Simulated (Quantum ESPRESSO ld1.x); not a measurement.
Values are calculated unless marked as measured or tabulated.
The uranium ion U2+, configuration [Rn] 5f4 (the NIST ground configuration). Code: ld1.x of Quantum ESPRESSO 7.5. Model: scalar-relativistic Kohn-Sham, BLYP, spin-unpolarised, spherical densities, point nucleus.

Radial electron density D(r) = 4 pi r^2 rho(r):

```
   r/bohr * D(r) (the largest magnitude, 179, reaches the edge; | marks zero)
 0.001768 |             *
 0.002377 |                  *
 0.003196 |                        *
 0.004297 |                               *
 0.005777 |                                    *
 0.007768 |                                        *
  0.01044 |                                       *
  0.01393 |                                    *
  0.01873 |                                   *
  0.02518 |                                         *
  0.03385 |                                                   *
  0.04551 |                                                      *
  0.06119 |                                              *
  0.08227 |                                            *
   0.1097 |                                                    *
   0.1475 |                                              *
   0.1983 |                                *
   0.2667 |                                    *
   0.3585 |                               *
    0.482 |               *
    0.648 |           *
   0.8643 |        *
    1.162 |    *
    1.562 |  *
    2.101 | *
    2.824 *
    3.797 *
    5.105 *
```

D(r) has 4 maxima, at r = 0.00855, 0.0423, 0.118, 0.291 bohr, and minima at 0.0173, 0.0747, 0.210 bohr, inside which lie 1.84, 10.84, 30.21 electrons.

The calculation behind this took 0.8 s of wall time on one thread of Intel Xeon at 2.6 GHz. The host was shared with other jobs, which can slow a run.
